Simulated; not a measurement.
`[CH3][SnH2][SiH2][InH][Cl]`. Charge 0, multiplicity 1. Sn, In: def2 effective core potential.

```xyz
13

C     1.0394    0.8890   -1.7527
Sn    1.1284   -0.8595   -0.5258
Si    0.0413   -0.3794    1.7531
In   -2.4567   -0.0163    1.3956
Cl   -2.7325    1.3217   -0.5399
H     0.0036    1.2188   -1.8278
H     1.4258    0.6608   -2.7460
H     1.6397    1.6817   -1.3069
H     2.7510   -1.3606   -0.3005
H     0.2771   -2.1498   -1.2638
H     0.5785    0.8938    2.3139
H     0.2874   -1.4571    2.7515
H    -3.9830   -0.4430    2.0492
```

Question: List the harmonic frequencies (cm⁻¹, unscaled) at PBE0-D4/def2-TZVP. (An estimate is asked.)

Answer: the program gave: 18, 37, 56, 73, 107, 115, 255, 314, 328, 331, 336, 388, 489, 491, 531, 555, 622, 638, 719, 792, 808, 910, 1227, 1452, 1459, 1835, 1915, 1918, 2193, 2210, 3069, 3168, 3173.

Question: Is this a minimum?

Answer: Yes, all 33 modes are real.

Question: Give the ideal-gas thermochemistry at 298.15 K and 1 bar (rigid rotor, harmonic oscillator; point group C1, symmetry number 1).

Answer: Zero-point energy 194.6 kJ/mol; H(298) − E = 227.2 kJ/mol; entropy 477.9 J/(mol·K), of which translation 180.7, rotation 132.6, vibration 164.7; G(298) − E = 84.7 kJ/mol. Modes under 100 cm⁻¹ are hindered rotations or soft bends, so the harmonic entropy is rough.

Question: And at 400, 500, 600, 800 and 1000 K?

Answer: 
```json
{"T (K)": "400", "H − E (kJ/mol)": "245.1", "S (J/mol/K)": "529.6", "G − E (kJ/mol)": "33.3"}
{"T (K)": "500", "H − E (kJ/mol)": "264.7", "S (J/mol/K)": "573.2", "G − E (kJ/mol)": "-21.9"}
{"T (K)": "600", "H − E (kJ/mol)": "285.8", "S (J/mol/K)": "611.6", "G − E (kJ/mol)": "-81.2"}
{"T (K)": "800", "H − E (kJ/mol)": "331.6", "S (J/mol/K)": "677.3", "G − E (kJ/mol)": "-210.3"}
{"T (K)": "1000", "H − E (kJ/mol)": "381.0", "S (J/mol/K)": "732.4", "G − E (kJ/mol)": "-351.4"}
```

Question: Rotational constants (cm⁻¹)?

Answer: 0.05252, 0.01341, 0.01124.

Wall-clock times of runs on this molecule (13 atoms): PBE0-D4/def2-TZVP vibrational analysis, 2.5 min; PBE0-D4/def2-TZVP relaxation, 3.6 min. They ran on one NVIDIA H100 GPU, with 2 threads of AMD EPYC 7R13. The hosts and some GPUs were shared, and the program was a development build.
